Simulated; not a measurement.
Exchange energies: the exact (Fock) value of the Kohn-Sham orbitals and density-functional approximations, as 100 (|E| - |E exact|)/|E exact|, negative where the magnitude is too small. Species: As [Ar] 3d10 4s2 4p3; Zn+ [Ar] 3d10 4s1. Calculated with a radial shooting solver on a logarithmic mesh with Libxc functionals: non-relativistic Kohn-Sham, PBE, spin-polarised, spherical densities, point nucleus. Every spin shell is full or empty, so the densities are truly spherical. Functionals are evaluated on that one density, not self-consistently.

| functional | As | Zn+ |
|---|---|---|
| exact (hartree) | -81.3857 | -69.3147 |
| LDA | -5.61 | -5.68 |
| B88 | +0.19 | +0.39 |
| PBE | -0.29 | -0.10 |
| PBEsol | -2.48 | -2.38 |
| PW86 | +0.22 | +0.48 |
| OPTX | +0.92 | +1.01 |
| WC | -0.89 | -0.74 |
| B86b | +0.20 | +0.41 |
| revTPSS | -0.67 | -0.45 |
| SCAN | +0.33 | +0.46 |
| TASK | -2.44 | -2.43 |
| MVS | +0.11 | +0.22 |

Timing: of two timed runs behind this, the shorter took 0.17 s of wall time and the longer 0.18 s, on one thread (processor not recorded).
